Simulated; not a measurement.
Task: The mean radii <r> (bohr) of the occupied orbitals of an atom or ion are listed with their occupations. Method: scalar-relativistic Kohn-Sham, PBEsol, spin-polarised, spherical densities, finite nucleus; Fermi nuclear charge, rms radius of each element as measured or else 0.836 A^(1/3) + 0.57 fm; computed with a radial shooting solver on a logarithmic mesh with Libxc functionals.

orbital  occ.       <r>
1s up       1  0.009302
1s down     1  0.009302
2s up       1   0.03911
2s down     1   0.03911
2p up       3   0.04013
2p down     3   0.04013
3s up       1    0.1025
3s down     1    0.1025
3p up       3    0.1132
3p down     3    0.1132
3d up       5    0.1048
3d down     5    0.1048
4s up       1    0.2186
4s down     1    0.2186
4p up       3    0.2479
4p down     3    0.2479
4d up       5    0.2563
4d down     5    0.2563
4f up       7    0.2425
4f down     7    0.2425
5s up       1    0.4292
5s down     1    0.4292
5p up       3    0.5004
5p down     3    0.5004
5d up       5    0.5624
5d down     5    0.5623
6s up       1    0.8614
6s down     1    0.8615
5f up       7    0.6558
5f down     7    0.6558
6p up       3     1.077
6p down     3     1.076
6d up       5     1.478
6d down     5     1.461
7s up       1     2.071
7s down     1     2.034
7p up       3     3.223

Name the element and its charge. Open shells, if any, are filled with parallel spins first.

Result: Z = 115, moscovium, charge 0: Mc in [Rn] 5f14 6d10 7s2 7p3. The 1s radius gives Z: for a bare nucleus <r> = (2 gamma + 1)/(2Z) with gamma = sqrt(1 - (Z/c)^2), 0.009077 bohr for Z = 115, and screening makes it slightly larger (0.009302 here). The occupations add up to 115, and the charge is Z minus that.

The calculation behind this needed 0.46 s (wall time) on one thread (processor not recorded).
